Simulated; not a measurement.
Polarisabilities and homonuclear dispersion coefficients (atomic units). Code: a radial shooting solver on a logarithmic mesh with Libxc functionals. Model: scalar-relativistic Kohn-Sham, LB94 model potential, spin-polarised, spherical densities, finite nucleus; open shells are filled with parallel spins first (spin-orbit coupling, left out, can overturn this in heavy ions); Fermi nuclear charge, rms radius of each element as measured or else 0.836 A^(1/3) + 0.57 fm. Response by self-consistent Sternheimer equations with the Hartree and adiabatic LDA kernel, the relativistic mass of each level held fixed and spin-orbit coupling left out. For heavy and open-shell atoms this level of theory can miss by tens of per cent. "Uncoupled" leaves out the induced potential. Quadrupole and octupole values are given only where no p, d or f shell is open.

| species | configuration | alpha1 (bohr^3) | alpha1, uncoupled | alpha2 (bohr^5) | alpha3 (bohr^7) | C6 | C8 | recommended alpha1 |
|---|---|---|---|---|---|---|---|---|
| No3+ | [Rn] 5f13 | 6.076 | 13.31 | - | - | 41.97 | - | - |
| Si | [Ne] 3s2 3p2 | 39.95 | 58.95 | - | - | 321.9 | - | 37.3 +/- 0.7 |
| Gd3+ | [Xe] 4f7 | 5.663 | 10.45 | - | - | 31.79 | - | - |
| Pa2+ | [Rn] 5f2 6d1 | 19.75 | 31.56 | - | - | 153.7 | - | - |
| Ar | [Ar] | 11.45 | 17.38 | 55.00 | 568.4 | 67.03 | 1729 | 11.083 +/- 0.007 |

Recommended values: Schwerdtfeger and Nagle, table of static dipole polarisabilities (2023 update), measured or computed.

Timing: 5 timed runs behind this took 0.53 to 5.9 s of wall time each (median 1.6 s), on one thread (processor not recorded).
